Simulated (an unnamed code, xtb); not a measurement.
One start, two levels: HfBr4 (intended: SMILES [Br][Hf]([Br])([Br])[Br]), all coordinates scaled by 1.25.

```xyz
5

Hf     0.0019     0.0006     0.0006
Br     0.0098     0.5110    -3.0743
Br     0.5082     2.6813     1.5071
Br    -2.7655    -1.1556     0.8460
Br     2.2457    -2.0371     0.7204
```
Charge 0, spin multiplicity 1.

With GFN2-xTB as run in xtb the first stationary point (minimum) lies 219.9 kJ/mol below the start; the intended bonds are there; point group Td.

What does PBE0/def2-TZVP with def2 ECPs, restricted as run in the unnamed code give from the same start?

The same connectivity: the first stationary point (minimum) lies 625.6 kJ/mol below the start; the intended bonds are there; point group Td.
Bonds (Å): Hf1–Br2 2.471, Hf1–Br3 2.471, Hf1–Br4 2.471, Hf1–Br5 2.471; angles (°): Br2–Hf1–Br3 109.5, Br2–Hf1–Br4 109.5, Br2–Hf1–Br5 109.5, Br3–Hf1–Br4 109.5, Br3–Hf1–Br5 109.5, Br4–Hf1–Br5 109.5. Spin–orbit coupling is left out, which matters for heavy atoms. Bonds are judged by distance (1.2 times the sum of covalent radii, 1.32 for bridging hydrogen, 1.5 where pieces are held stiffly; atoms across a flat four-ring of two O, N, S or halogen bridges, and doubly bridged s-block atoms, are not joined).
